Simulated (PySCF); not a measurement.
Gas-phase reaction: 4 Zn + 3 C4H8 (1-butene) ⇌ 4 ZnCH3 + 2 C4H6 (butadiene)

Energies from PySCF, thermal terms from the rigid-rotor harmonic-oscillator model, ideal gas at 1 bar. S°(298 K) at PBE0/def2-TZVP differs from the NASA 1993 table for C4H8 (1-butene) (-15 J/mol/K); whether the harmonic model or the table's entry is off was not settled. † marks an energy on the PBE0/def2-TZVP geometry and frequencies; other levels use their own. MP2 freezes the core. 6-31G* has spherical d functions here. Open shells (unrestricted): ZnCH3 (multiplicity 2); the rest are closed-shell singlets. B3LYP is the form with VWN-RPA correlation. Zn: all electrons, no relativistic terms. ZnCH3: computed as isolated molecules; such fragments, hydroxides, amides, oligomers or adducts are transient or little studied in the gas. MP2 isn't extrapolated to the basis-set limit; its ΔH°(298 K) is 506.7 kJ in def2-SVP and 494.9 kJ in def2-TZVPP. The harmonic model lacks anharmonicity and excited electronic states, which grow with temperature; levels with a mode under 35 cm⁻¹ are left out. Internal rotation in C4H8 (1-butene), C4H6 (butadiene) is treated as a harmonic vibration of one conformer, which makes the entropy rough.

```json
[
 {"level": "B3LYP/6-31G*", "ΔE electronic, kJ": "378", "ΔH°(298 K), kJ": "332", "ΔS°(298 K), J/K": "42", "ΔG°(600 K), kJ": "305"},
 {"level": "BLYP/def2-TZVP†", "ΔE electronic, kJ": "566", "ΔH°(298 K), kJ": "519", "ΔS°(298 K), J/K": "49", "ΔG°(600 K), kJ": "488"},
 {"level": "MP2/def2-TZVPP†", "ΔE electronic, kJ": "542", "ΔH°(298 K), kJ": "495", "ΔS°(298 K), J/K": "49", "ΔG°(600 K), kJ": "464"},
 {"level": "PBE/def2-SVP", "ΔE electronic, kJ": "517", "ΔH°(298 K), kJ": "472", "ΔS°(298 K), J/K": "50", "ΔG°(600 K), kJ": "440"},
 {"level": "PBE0/def2-SVP†", "ΔE electronic, kJ": "548", "ΔH°(298 K), kJ": "501", "ΔS°(298 K), J/K": "49", "ΔG°(600 K), kJ": "470"},
 {"level": "ωB97X-V/def2-TZVP†", "ΔE electronic, kJ": "580", "ΔH°(298 K), kJ": "533", "ΔS°(298 K), J/K": "49", "ΔG°(600 K), kJ": "502"}
]
```
ΔH° is lowest at B3LYP/6-31G* and highest at ωB97X-V/def2-TZVP†. No reference value is set beside these.
